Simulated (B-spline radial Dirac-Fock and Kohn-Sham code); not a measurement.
# Core and valence levels of Rf⁷⁹⁺

System: rutherfordium as Rf⁷⁹⁺, configuration [Ar] 3d7 (predicted ground configuration); nuclear rms radius 5.9532 fm (A = 267).

These are calculated numbers from a radial atomic solver; the model is relaxed Dirac-Fock hole states (ΔSCF) with Breit and QED corrections and a finite nucleus. Correlation energy is missing from these numbers. Energies are counted from the vacuum level.

All terms are in eV, carry their sign (relaxation lowers the binding energy) and add up to the binding energy; ⟨r⟩ is the mean radius of the orbital in the initial state.

```
  subshell  −ε (Koopmans)  relaxation    Gaunt  retardation  self-energy  vacuum polarisation  binding energy  ⟨r⟩ (bohr)
    K (1s)       164443.0      -59.78  -818.90        78.62      -576.00               175.37        163242.3       0.011
   L1 (2s)        37419.2      -18.71  -108.59         8.83      -104.59                31.47         37227.6       0.046
L2 (2p1/2)        36471.6      -24.14  -178.12        13.72       -17.40                 6.01         36271.7       0.037
L3 (2p3/2)        29209.7      -17.13  -103.43        26.21       -10.35                -0.72         29104.3       0.048
   M1 (3s)        13969.7       -2.84   -26.59         2.61       -26.27                 8.03         13924.6       0.118
M2 (3p1/2)        13558.8       -3.68   -41.73         3.01        -5.43                 1.78         13512.8       0.110
M3 (3p3/2)        11697.0       -2.37   -24.48         6.65        -3.49                -0.19         11673.1       0.129
 M4,5 (3d)        10933.1       -3.26   -15.58         2.44         0.38                -0.20         10916.8       0.115
```

For the deepest level, K (1s), the Breit terms make up -0.453 % of the binding energy, QED -0.245 % and orbital relaxation -0.037 %.

Spin-orbit splittings: 2p 7167.4 eV, 3p 1839.6 eV.

Going to the tabulated ground configuration of the next ion removes an electron from M4,5 (3d), computed at 10916.8 eV. NIST lists 10780 ± 140 eV as the ionisation energy of this species (theoretical), -136.85 eV from the computed value, within the stated uncertainty.
